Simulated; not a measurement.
Input (HSE06/def2-TZVPD):

Input:
```yaml
crystal:
  periodic: [false, false, false]
  atoms:
    - {symbol: Si, position_ang: [-1.09196161, -0.41577761, 0.17444630]}
    - {symbol: S, position_ang: [1.02738743, 0.42233449, -0.26092314]}
    - {symbol: H, position_ang: [-1.02486916, -0.84467181, 1.57607692]}
    - {symbol: H, position_ang: [-1.88919264, 0.78418361, -0.10411425]}
    - {symbol: H, position_ang: [-1.14302774, -1.48132274, -0.83306849]}
    - {symbol: H, position_ang: [1.74924731, -0.59625727, 0.25757221]}
    - {symbol: H, position_ang: [1.15710591, 1.20160281, 0.83605558]}
basis:
  gaussian:
    orbitals: def2-TZVPD
hamiltonian:
  xc: {name: HSE06}
total_charge: 1
output: {forces: true}
```

Output:

```
Functional definition: HSE06
integrals: 0.06 GiB planned
866 factors; their error is unknown
integrals: 0.09 GiB planned
134 factors; integrals over basis functions are off by at most 1.9e-6 eV
mean field: 0.52 GiB planned
mean field evaluation 1: about -18778.3965 eV, gradient 2.2e1 eV
mean field evaluation 2: about -18778.9336 eV, gradient 1.9e1 eV
mean field evaluation 4: about -18779.7872 eV, gradient 7.1e-1 eV
mean field evaluation 8: about -18779.8183 eV, gradient 1.0e-1 eV
mean field evaluation 16: about -18779.8183 eV, gradient 2.1e-5 eV
mean field -18779.81833102 eV, -690.1455942470 hartree, gradient 2.1e-5 eV, S^2 0.000000; 0 other end points of the search recorded, 0 dependent functions left out
the calculation of the forces begins
reference -18779.81837384 eV, -690.1455958204 hartree; 17, 17 occupied and 117, 117 virtual orbitals, 866 factors
Total energy: -18779.81837384 eV, -690.1455958204 hartree
Atom 0 at    -1.091962    -0.415778     0.174446 Å, force     0.212122     0.078762    -0.027652 eV/Å
Atom 1 at     1.027387     0.422334    -0.260923 Å, force    -0.163663    -0.049389    -0.014032 eV/Å
Atom 2 at    -1.024869    -0.844672     1.576077 Å, force     0.009772    -0.031214     0.107012 eV/Å
Atom 3 at    -1.889193     0.784184    -0.104114 Å, force    -0.054939     0.093701    -0.023929 eV/Å
Atom 4 at    -1.143028    -1.481323    -0.833068 Å, force     0.001637    -0.078073    -0.079199 eV/Å
Atom 5 at     1.749247    -0.596257     0.257572 Å, force    -0.004506    -0.000694     0.020895 eV/Å
Atom 6 at     1.157106     1.201603     0.836056 Å, force    -0.000423    -0.013092     0.016906 eV/Å
Dipole moment:     0.172933    -0.014324     0.221532 e Å
```
